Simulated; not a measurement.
Values are calculated unless marked as measured or tabulated.
Species: At+. Configuration: [Hg] 6p(up 3, down 1) (the NIST ground configuration). Code: a radial shooting solver on a logarithmic mesh with Libxc functionals. Model: scalar-relativistic Kohn-Sham, r2SCAN, spin-polarised, spherical densities, finite nucleus; meta-GGA in the generalised Kohn-Sham scheme; Fermi nuclear charge, rms radius 5.5391 fm.

Unscreened Slater integrals over Kohn-Sham orbitals (cm^-1). They are taken over the spin-up orbitals.

| integral | value |
|---|---|
| F0(6p,6p) | 80679 |
| F2(6p,6p) | 43932 |
| F0(6p,6s) | 88933 |
| G1(6p,6s) | 55250 |
| F0(6p,5d) | 99396 |
| F2(6p,5d) | 31152 |
| G1(6p,5d) | 10900 |
| G3(6p,5d) | 9594.8 |
| F0(6s,6s) | 101690 |
| F0(6s,5d) | 120770 |
| G2(6s,5d) | 22962 |
| F0(5d,5d) | 176160 |
| F2(5d,5d) | 92630 |
| F4(5d,5d) | 62289 |

Derived for the open shells (J is the average intra-shell exchange parameter used in DFT+U). 6p: J = F2/5 = 8786 cm^-1.

Timing: the run behind this took 0.39 s of wall time on one thread (processor not recorded).
